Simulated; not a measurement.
Input:
A basis named .json is the Basis Set Exchange file of that set.

Input:
```yaml
crystal:
  periodic: [false, false, false]
  atoms:
    - {symbol: Hg, position_ang: [-0.00000000, -0.00000000, -0.43084330]}
    - {symbol: Cl, position_ang: [0.00000000, 0.00000000, 2.02749787]}
basis:
  gaussian:
    orbitals: def2-TZVPPD.json
magnetization: {spin_polarized: true, initial_magnetization: 1}
correlation: {method: ccsd_t, electrons: outside_noble_gas}
```

Task: Which total energy does the run end on?

Result: -612.66721 Eh (CCSD(T)/def2-TZVPPD). The basis has 113 functions.

The spin state was set by rule; other spins were not relaxed.
